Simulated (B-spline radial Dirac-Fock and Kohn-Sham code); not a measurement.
## How the binding energies of Lr⁸⁶⁺ add up

System: lawrencium as Lr⁸⁶⁺ in the configuration [Ne] 3s2 3p5; nuclear rms radius 5.9465 fm (A = 266).

These are calculated numbers from an atomic code on a B-spline grid; the model is relaxed Dirac-Fock hole states (ΔSCF) with Breit and QED corrections and a finite nucleus. Correlation energy is missing from these numbers. Energies are counted from the vacuum level. Subshells whose hole state is unreliable or did not converge are left out.

All terms are in eV, carry their sign (relaxation lowers the binding energy) and add up to the binding energy; ⟨r⟩ is the mean radius of the orbital in the initial state.

```
  subshell  −ε (Koopmans)  relaxation    Breit      QED  binding energy  ⟨r⟩ (bohr)
    K (1s)       162630.7      -45.14  -715.24  -386.82        161483.5       0.011
   L1 (2s)        38478.9       -9.46   -93.21   -70.73         38305.5       0.047
L2 (2p1/2)        37577.9      -13.48  -152.37   -10.69         37401.4       0.037
   M1 (3s)        15151.8       -1.14   -23.11   -18.56         15109.0       0.117
 M2,3 (3p)        13549.3       -1.16   -23.80    -3.77         13520.5       0.126
```

For the deepest level, K (1s), the Breit terms make up -0.443 % of the binding energy, QED -0.240 % and orbital relaxation -0.028 %.

Going to the tabulated ground configuration of the next ion removes an electron from M2,3 (3p), computed at 13520.5 eV. NIST lists 12890 ± 240 eV as the ionisation energy of this species (theoretical), -630.52 eV from the computed value. Where a p, d or f shell is open in either ion the computed value averages over both j values and all terms, while the table refers to the lowest levels; that difference holds spin-orbit splitting (largest in heavy or highly charged ions), term energies where several electrons share open shells, and correlation, and it can reach 10 % or more.
